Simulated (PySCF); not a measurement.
## Structure revision by computed shifts

A compound C₄H₁₁NO₂Si₂ gives the data below (simulated from a calculation) and was assigned the structure `C=CO[SiH2]CC(=O)N[SiH3]`.

13C{1H} NMR (computed): δ 202.3 (CH), 177.3 (C), 67.7 (CH2), 29.1 (CH3).

1H NMR (400 MHz, computed): δ 9.94 (t, 1H), 5.35 (s, 2H), 5.23 (s, 3H), 3.56 (d, 2H), 2.12 (s, 3H).

PySCF 2.14.0 with density-fitted response routines calculation with coordinates at the GFN2-xTB level and GIAO PBE0/pcSseg-1 shieldings; gas phase, non-relativistic, single conformer, fast rotation and ring inversion assumed for equivalent nuclei.

Referencing at the same level of theory: 1H, 13C against TMS.

Problem. Compare with the shifts computed for the proposed structure, pairing carbons in order of shift.

Solution. Numbering as in the mapped SMILES `[CH2:1]=[CH:2][O:3][SiH2:4][CH2:5][C:6](=[O:7])[NH:8][SiH3:9]`; H(Xn) means a hydrogen on atom n.

```csv
atom,computed for proposal,given list,difference
C6,185.6,202.3,-16.7
C2,156.9,177.3,-20.4
C1,93.5,67.7,+25.8
C5,23.3,29.1,-5.8
```

The rms difference is 18.7 ppm and the largest +25.8 ppm at C1 (β carbon of an enol-ether or enamine type C=C). The carbon types in order of shift don't match either: C, CH, CH2, CH2 for the proposal against CH, C, CH2, CH3 in the data. The proposal doesn't fit.

Problem. Which isomer fits?

Solution. `C/C(CC=O)=N\[SiH2]O[SiH3]`.

1. Carbon types of the structure: 1 × C, 1 × CH, 1 × CH2, 1 × CH3, leaving 5 H on heteroatoms.
2. δC 202.3: aldehyde carbonyl carbon; low-lying n→π* states of the double bond to the heteroatom give a large paramagnetic term (-267 ppm).
3. δC 177.3: C=N carbon.
4. δC 67.7: sp3 CH2 α to a carbonyl.
5. δH 9.94: hydrogen on an aldehyde carbonyl carbon; deshielded by the polar, anisotropic C=O bond.

Other isomers checked: C[SiH2]O[SiH2]/N=C(\C)C=O (rms 25.9 ppm); O=C(O)/C=C/CN([SiH3])[SiH3] (rms 36.9 ppm).

This is the structure that produced the data.

Shifts are as computed. Against solution values, carbons near 30 ppm lie about +3 ppm off and those near 130 ppm about +5 ppm. Of 1309 compounds with measured shifts, 239 miss one by over three times the rms of a fit or turn the order of signals round; such compounds aren't used in these exercises. Multiplicities follow the n + 1 count of equivalent neighbours, as no J values were calculated; m marks all less simple cases, F and P coupling included.

Timing: 4 timed runs behind this (PBE0/pcSseg-1 NMR shielding; inputs of 20 atoms) needed 83 s to 1.7 min of wall time each, on one thread of Arm Neoverse N1. The hosts were shared, so the times are rough.
